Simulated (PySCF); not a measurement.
Caution: the restricted solution is unstable towards spin-unrestricted or complex orbitals, so a lower solution exists.

Cartesian coordinates (Å):
```xyz
3

N     -1.2381     0.0001     0.0000
C      0.0473    -0.0002     0.0000
O      1.1908     0.0001     0.0000
```
Charge +1, spin multiplicity 1.

Task: Estimate the HOMO, HOMO–LUMO gap, total energy and LUMO that B3LYP-D3(BJ)/def2-TZVP run with PySCF 2.14.0 returns for this input.

Result: 
The HOMO is -18.49 eV, the HOMO–LUMO gap is 1.76 eV and the total energy is -167.5790 Ha. The LUMO is -16.73 eV.
